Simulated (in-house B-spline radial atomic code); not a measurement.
# Removing one electron from Fl⁷⁸⁺

Closed shell [Ar] 3d10 4s2 4p6. Computed with an all-electron radial atomic-structure program (B-spline basis): Koopmans values of Dirac-Hartree-Fock plus a diagonal self-energy, in second order or with its direct term screened (direct RPA, with the hole-particle interaction, or full time-dependent Hartree-Fock), linearised in energy; no-pair Dirac-Coulomb Hamiltonian, finite nucleus. Shifts add to the Koopmans value (the ΔSCF shift is orbital relaxation alone); the final value takes TDHF screening with Breit and QED.

The configuration is carried over from the isoelectronic series.

Command:
```bash
python run_mb.py task.json out
```
Settings (nuclear radius in fm, box in bohr, cutoff in hartree):
```
basis_form          2
Z                   114
core_configuration  [Ar] 3d10 4s2 4p6
rms_radius          6.10357
mass_number         290
speed_of_light      137.036
box_radius          1.87
lmax                7
intervals           55
virtual_cutoff      51984.0
```

Cost of the run: 34 s on 1 thread of Arm Neoverse V1, with other jobs on the host.

Energies in eV:

| subshell | Koopmans | ΔSCF shift | second order | direct RPA | hole-particle | TDHF | Breit + QED | final |
| --- | --- | --- | --- | --- | --- | --- | --- | --- |
| 4p3/2 | 6621.46 | -0.726 | ? | ? | ? | ? | ? | ? |

(1) What does the self-energy do to 4p3/2?

Answers

(1) It shifts the removal energy by 2.152 eV in second order, 1.771 with direct RPA, 1.919 with the hole-particle term and 1.979 with TDHF screening (quasi-particle weight 0.997); Breit and QED add -9.824 eV. The final value is 6613.62 eV.
